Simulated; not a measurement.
Reactions of C$_{2}$H$_{4}$BN, SMILES `BC1C=N1`.

Isolated molecules relaxed with PBE0-D4/def2-TZVP; ΔE leaves out vibrations. CCSD(T)/CBS adds triple-zeta CCSD(T) − MP2 to the extrapolated MP2 energy (def2 sets, frozen cores). This one scheme is used for every species. DFT in def2-TZVPP. B3LYP here is the variant with VWN-RPA as its local correlation; programs differ in this. Each species was taken in one conformer, which may not be the lowest.

```csv
reaction,B3LYP-D4 (kJ/mol),ωB97M-V (kJ/mol),PBE0-D4 (kJ/mol),CCSD(T)/CBS(def2) (kJ/mol)
`BC1C=N1` + `[OH][AlH][CH2]S` → `B[O][AlH][CH2]S` + `C1=NC1`,-120,-118,-115,-115
`BC1C=N1` + `CCCCl` → `BCCCCl` + `C1=NC1`,28,22,23,24
`BC1C=N1` + `CB(N)N` → `BNB(C)N` + `C1=NC1`,-109,-110,-109,-109
`BC1C=N1` + `BN` → `BNB` + `C1=NC1`,-76,-79,-76,-79
`BC1C=N1` + `N=C(O)Cl` → `BOC(=N)Cl` + `C1=NC1`,-76,-77,-71,-78
`BC1C=N1` + `C=CCN[SiH3]` → `BN([SiH3])CC=C` + `C1=NC1`,-121,-124,-121,-124
```

Largest T1 diagnostic: 0.014, for `BOC(=N)Cl`.

Wall times of runs on species here: PBE0-D4/def2-TZVP vibrational analysis (12 runs), 9 s to 4.2 min each. They ran on 2 to 4 threads of various AMD EPYC and Arm Neoverse processors (where recorded). Some shared hosts; development build.
